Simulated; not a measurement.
All-electron atom: Mo3+ in [Ar] 3d10 4s2 4p5.5 4d3 5d0.5 (fractional occupations, a model configuration). Calculated with a radial shooting solver on a logarithmic mesh with Libxc functionals: scalar-relativistic Kohn-Sham, r2SCAN, spin-polarised, spherical densities, finite nucleus; open shells are filled with parallel spins first (spin-orbit coupling, left out, can overturn this in heavy ions); meta-GGA in the generalised Kohn-Sham scheme; Fermi nuclear charge, rms radius 4.4091 fm.

Normalised radial functions P(r) = r R(r), r in bohr:

```
   r/bohr * 4d up, o 5d up (the largest magnitude, 0.871, reaches the edge; | marks zero, & curves that meet)
 0.001851                             &
 0.002488                             &
 0.003345                             &
 0.004498                             &
 0.006047                             &
  0.00813                             &
  0.01093                             &
   0.0147                             &
  0.01976                             &
  0.02657                             &
  0.03572                             &
  0.04802                             o*
  0.06456                             |o*
   0.0868                             |o  *
   0.1167                             | o   *
   0.1569                             |   o    *
   0.2109                             |    o      *
   0.2836                             |    o       *
   0.3813                             |  o     *
   0.5127                             o*
   0.6893                  *     o    |
   0.9267       *             o       |
    1.246  *                  o       |
    1.675     *                    o  |
    2.252              *              |     o
    3.028                      *      |             o
    4.071                           * |                 o
    5.473                             *            o
    7.358                             *    o
    9.893                             *o
     13.3                             &
```

4d up: eigenvalue -37.987 eV, 1 radial node at r = 0.525 bohr, <r> = 1.54 bohr, 90 % of the charge inside 2.35 bohr. 5d up: eigenvalue -14.223 eV, 2 radial nodes at r = 0.512, 1.90 bohr, <r> = 4.22 bohr, 90 % of the charge inside 6.01 bohr.

The run behind this took 0.16 s (wall time) on one thread (processor not recorded).
